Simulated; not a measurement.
Question: Coulomb parameter of the 4f shell of the gadolinium ion Gd+ in the model configuration [Xe] 4f7 5d1 6s1, as a second difference U = [E(n + 0.25) + E(n - 0.25) - 2 E(n)] / (0.25)^2 with all orbitals relaxed. "Bare": the charge of the atom changes with n. "Screened": the 6s shell takes up the change at fixed total charge, which measures U(4f,4f) + U(6s,6s) - 2 U(4f,6s). Calculated with a radial shooting solver on a logarithmic mesh with Libxc functionals: Dirac Kohn-Sham, BLYP, spin-unpolarised, spherical densities, finite nucleus; open shells are shared between the two j in proportion to 2j + 1; Fermi nuclear charge, rms radius 5.1569 fm. Estimate both.

Answer: U(bare) = 15.394 eV, U(screened by 6s) = 7.096 eV, against the Slater integral F0(4f,4f) = 29.269 eV with frozen orbitals.

Cost: 5 timed runs behind this needed 0.14 to 0.15 s of wall time each (median 0.14 s), on one thread (processor not recorded).
